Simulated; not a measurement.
Consider the cleavage of the Si–Si bond: `[SiH3][Si]1(Cl)CN1` + `C[SiH](O)S` → `C[SiH](S)O[SiH3]` + `Cl[SiH]1CN1`.

Computed with an electronic-structure code on PBE0-D4/def2-TZVP structures; ΔE is electronic, products minus reactants. CBS: MP2 limit from def2 TZ/QZ plus the TZ coupled-cluster correction, frozen cores. DFT in def2-TZVPP. Each species was taken in one conformer, which may not be the lowest.

CCSD(T)/CBS gives -95.2 kJ/mol.

**Question.** Another level gave -67.2 kJ/mol. Which?
A. PBE0/def2-TZVPP
B. PBE-D4/def2-TZVPP
C. CCSD/def2-TZVPP
D. r2SCAN-D4/def2-TZVPP

**Answer.** B. PBE-D4 -67.2, PBE0 -76.4, CCSD/def2-TZVPP -99.2, r2SCAN-D4 -87.1 kJ/mol.

Largest T1 diagnostic among the species: 0.012.

From PBE to PBE0 (25 % exact exchange), in def2-TZVPP and without D4, ΔE moves by −10.1 kJ/mol. In def2-TZVPP, CCSD(T) changes the Hartree–Fock value by +27.1 kJ/mol (the triples alone add +4.4 kJ/mol) and MP2 changes it by +21.4 kJ/mol.

CCSD(T)/CBS has its own doubt, a few kJ/mol and more with outer-core shells, so smaller differences from it don't rank the levels.

Wall-clock times of runs on species here: PBE0-D4/def2-TZVP vibrational analysis (2 runs), 2.3 to 2.5 min each. They ran on 2 threads of Arm Neoverse V2 or Intel Xeon Platinum 8259CL. Shared hosts; development build.
